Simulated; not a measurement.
C₁₆H₈ClN₈Rh⁻, that is RhCl tetraazaporphyrin with one electron more. Charge -1, multiplicity 2. Geometry PBE-D4/def2-SVP, that of the neutral singlet; atoms count from 1.

```xyz
34

C    -0.798    3.678   -1.937
C    -1.444    3.907   -0.751
C    -1.295    2.705    0.065
N    -1.783    2.567    1.295
C    -1.653    1.465    2.030
C    -2.195    1.303    3.376
C    -1.847    0.050    3.807
C    -1.085   -0.583    2.735
N    -0.569   -1.808    2.803
C     0.117   -2.383    1.818
C     0.676   -3.731    1.881
C     1.322   -3.960    0.695
C     1.173   -2.758   -0.121
N     1.687   -2.609   -1.339
C     1.539   -1.514   -2.082
C     2.093   -1.347   -3.422
C     1.745   -0.094   -3.854
C     0.970    0.533   -2.788
N     0.473    1.766   -2.847
C    -0.240    2.330   -1.874
N    -0.584    1.770   -0.660
N     0.850   -0.366   -1.748
N     0.419   -1.842    0.585
N    -1.011    0.295    1.673
H    -0.691    4.334   -2.807
H    -1.991    4.796   -0.419
H    -2.773    2.078    3.890
H    -2.073   -0.443    4.759
H     0.560   -4.392    2.747
H     1.860   -4.853    0.359
H     2.669   -2.124   -3.937
H     1.968    0.398   -4.807
Rh   -0.005   -0.002   -0.002
Cl    1.916    0.834    0.879
```

In the def2 sets Rh takes a core potential; there is no spin–orbit coupling. Single mean-field runs in def2-TZVP are fitted with def2-universal-jkfit.

Estimate the Mulliken populations of the heavy atoms from the PBE0/def2-TZVP orbitals of the program.


| atom | charge (e) | spin (α − β) | d electrons |
| --- | --- | --- | --- |
| C1 | -0.20 | 0.00 | – |
| C2 | -0.20 | 0.00 | – |
| C3 | 0.23 | -0.01 | – |
| N4 | -0.25 | 0.01 | – |
| C5 | 0.23 | -0.01 | – |
| C6 | -0.20 | 0.00 | – |
| C7 | -0.20 | 0.00 | – |
| C8 | 0.23 | -0.01 | – |
| N9 | -0.25 | 0.01 | – |
| C10 | 0.23 | -0.01 | – |
| C11 | -0.20 | 0.00 | – |
| C12 | -0.20 | 0.00 | – |
| C13 | 0.23 | -0.01 | – |
| N14 | -0.25 | 0.01 | – |
| C15 | 0.23 | -0.01 | – |
| C16 | -0.20 | 0.00 | – |
| C17 | -0.20 | 0.00 | – |
| C18 | 0.23 | -0.01 | – |
| N19 | -0.25 | 0.01 | – |
| C20 | 0.23 | -0.01 | – |
| N21 | -0.11 | 0.01 | – |
| N22 | -0.11 | 0.01 | – |
| N23 | -0.11 | 0.01 | – |
| N24 | -0.11 | 0.01 | – |
| Rh33 | -0.02 | 0.79 | 7.59 |
| Cl34 | -0.48 | 0.28 | – |
Mulliken values depend strongly on the basis.

Where does the spin sit?

Summed by element: C -0.13, N 0.06, H 0.00, Rh 0.79, Cl 0.28, of 1 unpaired in all. Largest on single atoms: Rh33 0.79, Cl34 0.28, C13 -0.01.

And the Mayer bond orders between heavy atoms (over 0.3)?

N21–Rh33 0.61 (1.98 Å); N22–Rh33 0.61 (1.98 Å); N23–Rh33 0.61 (1.98 Å); N24–Rh33 0.61 (1.98 Å); Rh33–Cl34 1.04 (2.27 Å); C1–C2 1.64 (1.37 Å); C1–C20 1.11 (1.46 Å); C2–C3 1.11 (1.46 Å); C3–N4 1.48 (1.33 Å); C3–N21 1.21 (1.38 Å); N4–C5 1.48 (1.33 Å); C5–C6 1.11 (1.46 Å); C5–N24 1.21 (1.38 Å); C6–C7 1.64 (1.37 Å); C7–C8 1.11 (1.46 Å); C8–N9 1.48 (1.33 Å); C8–N24 1.21 (1.38 Å); N9–C10 1.48 (1.33 Å); C10–C11 1.11 (1.46 Å); C10–N23 1.21 (1.38 Å); C11–C12 1.64 (1.37 Å); C12–C13 1.11 (1.46 Å); C13–N14 1.48 (1.33 Å); C13–N23 1.21 (1.38 Å); N14–C15 1.48 (1.33 Å); C15–C16 1.11 (1.46 Å); C15–N22 1.21 (1.38 Å); C16–C17 1.64 (1.37 Å); C17–C18 1.11 (1.46 Å); C18–N19 1.48 (1.33 Å); C18–N22 1.21 (1.38 Å); N19–C20 1.48 (1.33 Å); C20–N21 1.21 (1.38 Å).
